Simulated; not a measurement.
Reactions of `N=C([SiH3])[SeH]`.

Program: an electronic-structure code. Geometries: PBE0-D4/def2-TZVP. ΔE: electronic, gas phase. CCSD(T)/CBS adds triple-zeta CCSD(T) − MP2 to the extrapolated MP2 energy (def2 sets, frozen cores). This one scheme is used for every species. DFT in def2-TZVPP. For Se outer-core shells are correlated without core-valence functions, which leaves a few kJ/mol of doubt a bond. Scalar relativity is left out up to krypton. Each species was taken in one conformer, which may not be the lowest.

```tsv
reaction	B2PLYP (kJ/mol)	PBE0-D4 (kJ/mol)
`N=C([SiH3])[SeH]` + `[SiH3]OCS` → `[SiH3]OC([SiH3])S` + `N=C[SeH]`	4	0
`N=C([SiH3])[SeH]` + `NB(O)Cl` → `NB(Cl)O[SiH3]` + `N=C[SeH]`	-89	-77
`N=C([SiH3])[SeH]` + `C#CN` → `C#CN[SiH3]` + `N=C[SeH]`	-57	-49
`N=C([SiH3])[SeH]` + `OC(F)[SiH3]` → `OC(F)([SiH3])[SeH]` + `N=C[SiH3]`	34	34
`N=C([SiH3])[SeH]` + CH₄ → `CC(=N)[SeH]` + SiH₄	13	13
`N=C([SiH3])[SeH]` + `F[SiH](F)[SeH]` → `F[Si](F)([SeH])[SeH]` + `N=C[SiH3]`	-74	-78
`N=C([SiH3])[SeH]` + `N=C(O)F` → `O/C(F)=N/[SiH3]` + `N=C[SeH]`	-58	-50
`N=C([SiH3])[SeH]` + `N[SiH](O)S` → `N[Si](O)(S)[SeH]` + `N=C[SiH3]`	-80	-84
`N=C([SiH3])[SeH]` + `OPO` → `OP(O)[SeH]` + `N=C[SiH3]`	-41	-43
`N=C([SiH3])[SeH]` + `NB[SeH]` → `[SiH3]NB[SeH]` + `N=C[SeH]`	-49	-41
```

(1) Give the CCSD(T)/CBS values in the same order. (An estimate is asked.)

Largest T1 diagnostic: 0.013, for `O/C(F)=N/[SiH3]`.

## Answers

(1) The program gave: 2, -84, -53, 29, 15, -79, -51, -87, -42, -46 kJ/mol.

Wall times of runs on species here (5 to 13 atoms): PBE0-D4/def2-TZVPP single point (24 runs), 0.25 to 4.2 s each; PBE0-D4/def2-TZVP vibrational analysis (21 runs), 1.7 s to 2.7 min each. They ran on 2 to 4 threads of various AMD EPYC, Arm Neoverse and Intel Xeon processors (where recorded). Some hosts were shared, so the times are rough. The program was a development build.
